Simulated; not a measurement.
# Ligand exchange: BH2Br + ZnH(NH2) → BH2(NH2) + ZnHBr

Species: BH2Br `BBr`, singlet; ZnH(NH2), singlet; BH2(NH2), singlet; ZnHBr `[ZnH][Br]`, singlet. The partners trade Br for NH2: B–Br and Zn–NH2 bonds give way to B–NH2 and Zn–Br.

Shapes, held fixed at every level: PBE0-D4/def2-TZVP. Programs: an electronic-structure code. Electronic energies: no zero-point or thermal term.

```tsv
level	kind	ΔE (kJ/mol)	core time (sum over the molecules)
HF/def2-SVP	Hartree–Fock	-241.8	–
HF/def2-TZVPP	Hartree–Fock	-228.6	–
PBE-D4/def2-TZVPP	GGA	-194.7	13 s
r2SCAN-D4/def2-TZVPP	meta-GGA	-200.4	22 s
B3LYP-D4/def2-TZVPP	global hybrid	-203.7	23 s
PBE0-D4/def2-TZVPP	global hybrid	-204.6	18 s
r2SCAN0-D4/def2-TZVPP	global hybrid	-208.3	32 s
wB97X-V/def2-TZVPP	range-separated hybrid	-201.5	36 s
```

wB97X-V/def2-TZVPP gives ΔE = -201.5 kJ/mol; the levels span -241.8 to -194.7. The median of the levels is -204.2. No measured value is set beside it here. Relativity is left out for Br, Zn. Core time is wall time times threads, on shared x86 and Arm servers, and rough.

Cost: 35 timed runs behind this (inputs of 3 to 6 atoms) took 0.35 to 24 s of wall time each (median 2.1 s), on 2 threads (processor not recorded). The program was a development build.
